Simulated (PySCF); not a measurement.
¹⁹F chemical shifts

Theoretical values (PySCF 2.14.0 with density-fitted response routines): shielding tensors at PBE0/pcSseg-1 (GIAO), GFN2-xTB structure. Isolated molecule, equivalent nuclei averaged, non-relativistic, one conformer.

Shieldings were converted by a linear fit to measured shifts: ¹⁹F: δ = 146.13 − 0.903σ +14.6 on sp3 carbon (rms 6.0 ppm, 223 shifts, 7.0 ppm with the 5 outliers that the fit left out vs CFCl3, solution or neat liquid). Occasional misses reach two or three times the rms, and more in compound classes unlike the fitted ones.

Problem. Give the ¹⁹F shifts of `C[C@H](F)C(C)(C)C(=O)Cl`.

Solution. 
| compound | environment | δ (ppm) |
| --- | --- | --- |
| C[C@H](F)C(C)(C)C(=O)Cl | fluorine on an sp3 carbon | -194.0 |

Problem. Order these by ¹⁹F shift, lowest first.
A. CC[C@@H](C)[C@H](F)C(=O)Cl
B. CS/C=C\F
C. C#C[P@@](=O)(CCC)C(F)(F)F
D. CC(C)[C@H](F)CC(=O)Cl

Solution. A (-193.9 ppm, fluorine on an sp3 carbon), D (-181.1 ppm, fluorine on an sp3 carbon), B (-144.8 ppm, vinylic fluorine), C (-72.7 ppm, fluorine of a CF3 group).

Timing: 5 timed runs behind this (PBE0/pcSseg-1 NMR shielding; inputs of 10 to 19 atoms) took 7.6 s to 2.5 min of wall time each (median 33 s), on one thread of various AMD EPYC, Arm Neoverse and Intel Xeon processors (where recorded). Some hosts were shared with other jobs.
